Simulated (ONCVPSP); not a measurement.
## Building the ONCV potential for niobium (Nb) (PBE, scalar-relativistic).

Nb (Z = 41), optimised norm-conserving Vanderbilt (ONCV), made with ONCVPSP 4.0.1 (PBE, scalar-relativistic). Core [Ar] 3d10, reference 4s2 4p6 4d4 5s0.75 5p0.25. Waves: 4s+5s: rc 2.30 bohr, ncon 3, nbas 7, qcut 5.4 1/bohr, 2 projectors; 4p+5p: rc 2.20 bohr, ncon 4, nbas 9, qcut 6.1 1/bohr, 2 projectors; 4d: rc 1.85 bohr, ncon 4, nbas 8, qcut 4.5 1/bohr, 1 projector. Local part: polynomial inside 1.20 bohr (lpopt 2, dvloc0 4 Ha). Core correction: polynomial model core, fcfact 0.15.

All-electron outer shells of the reference configuration (PBE, scalar-relativistic, ld1.x):

```
shell  level (eV)  outermost node (bohr)  outermost maximum (bohr)
   3p     -347.16                   0.17                      0.39
   3d     -196.61                      –                      0.33
   4s      -58.72                   0.53                      1.04
   4p      -34.85                   0.54                      1.12
   5s       -4.20                   1.41                      3.08
   4d       -3.34                   0.55                      1.49
   5p       -1.29                   1.62                      4.21
```

(1) Estimate the cutoffs (Ha) at which the residual kinetic energy of the hardest occupied pseudo-wave falls to 1 and 0.1 mHa per electron.

(2) What does a ghost test show?

(3) Which valence shell sets the plane-wave cutoff?

## Answers

(1) 44 Ha and 67 Ha.

(2) No bound ghost flagged; no localised positive-energy state flagged.

(3) 4d: 44 Ha for 1 mHa per electron, against 11 Ha for 4p.

Its largest configuration-test error is -2.4 meV (4s2 4p6 4d4 5s0 5p0). 1 of 4 tests not solved or not reliable.

The ONCVPSP run behind this took 5.5 s on one thread (processor not recorded). Launch command: `oncvpsp.x < Nb.dat > Nb.out`.
